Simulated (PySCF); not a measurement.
Run record: geometry optimisation, `C[SiH2][O][GeH2][PH2]`.

Method: PBE0-D3(BJ)/def2-SVP geometry optimisation, gas phase (PySCF 2.14.0). Start geometry: GFN2-xTB. The input is one job of a driver script: a line of settings, then coordinates in Å.

Input:
```
{"job": {"xc": "PBE0", "basis": "def2-SVP", "d3": "d3bj", "grid": 1, "maxiter": 30, "shake": 0.01, "kind": "geom"}, "charge": 0, "multiplicity": 1}
C     -2.077500    -0.476460    -0.333750
Si    -1.102490    -0.186010     1.249460
O      0.124900     0.828660     0.982680
Ge     1.573920     1.172550    -0.024830
P      3.029280    -0.589200     0.055050
H     -2.526400     0.488240    -0.698630
H     -2.909470    -1.142770    -0.170530
H     -1.465280    -0.850300    -1.142670
H     -1.852660     0.516370     2.312900
H     -0.555370    -1.471730     1.722670
H      2.006970     2.468950     0.595270
H      0.973130     1.475840    -1.388690
H      2.015930    -1.481000    -0.313680
H      2.757860    -0.768200     1.427020
```

Output:
```
step   0  E = -2825.46558913  max force = 0.030258
step   1  E = -2825.47407635  max force = 0.009614
step   2  E = -2825.47459565  max force = 0.001717
step   3  E = -2825.47471188  max force = 0.002488
step   4  E = -2825.47488907  max force = 0.002822
step   5  E = -2825.47497396  max force = 0.001826
step   6  E = -2825.47501929  max force = 0.000641
step   7  E = -2825.47502872  max force = 0.000518
step   8  E = -2825.47502773  max force = 0.000842
step   9  E = -2825.47502962  max force = 0.000533
step  10  E = -2825.47503057  max force = 0.000190
optimisation converged
```

Energies in Eh; «max force» is the largest Cartesian gradient component in Eh/bohr.

Q: How much energy does the optimisation release, in kcal/mol?

A: E(step 0) − E(last step) = 0.009441 Eh, which is 5.9 kcal/mol.

Main results: final energy -2825.47503 Eh after 10 steps; dipole 1.01 D.

Q: Give the final coordinates.

A: 0.132 Å rms from the input after alignment:
```
atom  x, y, z in Å
C1    -2.0322   -0.5260   -0.3094
Si2   -1.0674   -0.2117    1.2636
O3     0.0457    1.0067    1.0598
Ge4    1.4293    1.2867   -0.0226
P5     2.9343   -0.4791   -0.0081
H6    -2.5494    0.3884   -0.6394
H7    -2.7912   -1.3083   -0.1481
H8    -1.3738   -0.8596   -1.1272
H9    -1.9872    0.2144    2.3587
H10   -0.3751   -1.4746    1.6814
H11    2.1055    2.5624    0.5017
H12    0.8980    1.4828   -1.4579
H13    1.9210   -1.4485   -0.2856
H14    2.8341   -0.6513    1.4064
```

Q: How long does this job take on an Arm Neoverse V1 with one thread, no GPU, shared host? And the peak memory of the process?

A: About 1.9 min, with 0.55 GiB resident at the peak, the Python interpreter and its libraries included.
Labels such as C1 count atoms from 1, the log's own numbers from 0.
